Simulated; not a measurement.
Species: Pu. Configuration: [Rn] 5f6 7s2. Calculated with a radial shooting solver on a logarithmic mesh with Libxc functionals: scalar-relativistic Kohn-Sham, BLYP, spin-polarised, spherical densities, point nucleus; open shells are filled with parallel spins first (spin-orbit coupling, left out, can overturn this in heavy ions).

Normalised radial functions P(r) = r R(r), r in bohr:

| r | 6p up | 7s up | 7s down |
|---|---|---|---|
| 0.00102 | 0.0024 | 0.0222 | 0.0209 |
| 0.001404 | 0.0040 | 0.0267 | 0.0252 |
| 0.001934 | 0.0066 | 0.0315 | 0.0297 |
| 0.002685 | 0.0110 | 0.0363 | 0.0342 |
| 0.003697 | 0.0180 | 0.0398 | 0.0376 |
| 0.005091 | 0.0291 | 0.0409 | 0.0386 |
| 0.007068 | 0.0464 | 0.0374 | 0.0353 |
| 0.009733 | 0.0709 | 0.0269 | 0.0253 |
| 0.0134 | 0.1030 | 0.0075 | 0.0071 |
| 0.01861 | 0.1388 | -0.0204 | -0.0192 |
| 0.02562 | 0.1629 | -0.0483 | -0.0456 |
| 0.03557 | 0.1494 | -0.0611 | -0.0576 |
| 0.04899 | 0.0697 | -0.0386 | -0.0364 |
| 0.06746 | -0.0758 | 0.0215 | 0.0203 |
| 0.09365 | -0.2113 | 0.0806 | 0.0760 |
| 0.129 | -0.1786 | 0.0614 | 0.0580 |
| 0.1776 | 0.0753 | -0.0481 | -0.0454 |
| 0.2465 | 0.3114 | -0.1183 | -0.1116 |
| 0.3395 | 0.1440 | -0.0062 | -0.0059 |
| 0.4676 | -0.3164 | 0.1574 | 0.1484 |
| 0.6491 | -0.4292 | 0.0878 | 0.0828 |
| 0.8939 | 0.1054 | -0.1722 | -0.1624 |
| 1.231 | 0.7328 | -0.2528 | -0.2425 |
| 1.709 | 0.8669 | 0.0148 | 0.0001 |
| 2.353 | 0.5638 | 0.3808 | 0.3478 |
| 3.241 | 0.2265 | 0.5619 | 0.5415 |
| 4.499 | 0.0519 | 0.4831 | 0.4915 |
| 6.195 | 0.0064 | 0.2738 | 0.2952 |
| 8.532 | 0.0003 | 0.0984 | 0.1134 |
| 11.84 | 0.0000 | 0.0194 | 0.0244 |

6p up: eigenvalue -22.889 eV, 4 radial nodes at r = 0.0578, 0.164, 0.377, 0.852 bohr, <r> = 1.77 bohr, 90 % of the charge inside 2.57 bohr. 7s up: eigenvalue -3.863 eV, 6 radial nodes at r = 0.0148, 0.0610, 0.157, 0.343, 0.727, 1.69 bohr, <r> = 4.07 bohr, 90 % of the charge inside 6.03 bohr. 7s down: eigenvalue -3.511 eV, 6 radial nodes at r = 0.0148, 0.0610, 0.157, 0.343, 0.727, 1.71 bohr, <r> = 4.24 bohr, 90 % of the charge inside 6.28 bohr.

Timing: the calculation behind this took 0.52 s on one thread (processor not recorded).
